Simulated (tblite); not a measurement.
Species: C7H10F2.
SMILES with atom numbers: `[F:1][C@H:2]1[CH2:3][C:4]2([CH2:5]1)[CH2:6][C@H:7]([F:8])[CH2:9]2` (hydrogens: H10 on C2; H11, H12 on C3; H13, H14 on C5; H15, H16 on C6; H17 on C7; H18, H19 on C9)

Method: GFN2-xTB as coded in tblite; computed harmonic values from a numerical Hessian at the method's own geometry, unscaled. Errors from tens to a few hundred cm⁻¹ against measured bands are possible.

Harmonic wavenumbers (cm⁻¹): 47.2, 48.4, 246.6, 282.6, 293.8, 353.2, 411.3, 444.0, 447.8, 502.7, 699.5, 810.8, 814.4, 871.5, 921.9, 923.4, 930.6, 948.3, 1001.5, 1046.6, 1051.3, 1076.3, 1082.2, 1087.0, 1146.3, 1147.5, 1197.0, 1203.7, 1204.0, 1231.3, 1232.5, 1234.8, 1235.2, 1242.9, 1309.1, 1314.7, 1322.5, 1442.8, 1443.5, 1454.6, 1457.2, 2950.6, 2951.6, 3015.2, 3018.0, 3020.0, 3020.4, 3022.1, 3024.2, 3025.0, 3027.0.

A = 5021, B = 798.1, C = 796.5 MHz; mass 132.075 u (most abundant isotopes); point group C2, symmetry number 2.

What is the zero-point energy?

Half the sum of the wavenumbers: 34118 cm⁻¹ = 97.55 kcal/mol.

Give the ideal-gas entropy at 200 K and 1 bar in the rigid-rotor, harmonic-oscillator model (classical rotation).

Translation 38.59, rotation 26.43, vibration 13.38: S = 78.4 cal/(mol K).

And Cp and H(200 K) − H(0)?

Cp = 22.95 cal/(mol K), of which vibrations give 15.00 (their classical limit is 51 R = 101.3); H(200 K) − H(0) = 3.00 kcal/mol without the zero-point energy, 1.41 from vibrations.

Blend soft modes into free rotors: weight 1/[1 + (100 cm⁻¹/ν̃)⁴] for the oscillator and the rest for a rotor with moment μB/(μ + B), μ = h/(8π²ν), B = 10⁻⁴⁴ kg m². What vibrational entropy results?

11.65 cal/(mol K) in place of 13.38, which changes −T·S at 200 K by +0.34 kcal/mol.

What must be added to the electronic energy to get the Gibbs energy at 200 K and 1 bar?

ZPE + [H(200 K) − H(0)] − T·S = 97.55 + 3.00 − 15.68 = 84.87 kcal/mol.

Which modes carry the vibrational entropy at 200 K?

47.2 cm⁻¹: 4.14; 48.4 cm⁻¹: 4.09; 246.6 cm⁻¹: 1.09; 282.6 cm⁻¹: 0.89; 293.8 cm⁻¹: 0.83; 353.2 cm⁻¹: 0.59 cal/(mol K); the other 45 give 1.74 together.

How do the functions run with temperature in this model?

```tsv
T (K)	S (cal/(mol K))	Cp (cal/(mol K))	H − H(0) (kcal/mol)	G − H(0) (kcal/mol)	ln q(vib)
50	57.0	11.5	0.49	-2.36	0.58
100	65.8	14.5	1.13	-5.45	1.47
298.15	89.4	33.2	5.74	-20.92	4.99
373.15	97.8	41.7	8.55	-27.94	6.47
500	111.8	54.3	14.66	-41.24	9.12
750	137.3	71.3	30.54	-72.45	14.60
1000	159.4	81.9	49.79	-109.61	20.00
```

q(vib) and H(0) count from the zero-point level.

Hindered rotation and anharmonicity are outside this model. The structure is chiral; the term R ln 2 for an equal mix with its mirror image is left out.

The run took 0.46 s on Intel Xeon 6975P-C, one thread, no GPU, shared host with 192 logical CPUs at a one-minute load of 86. This covers the Hessian and the dipole derivatives.
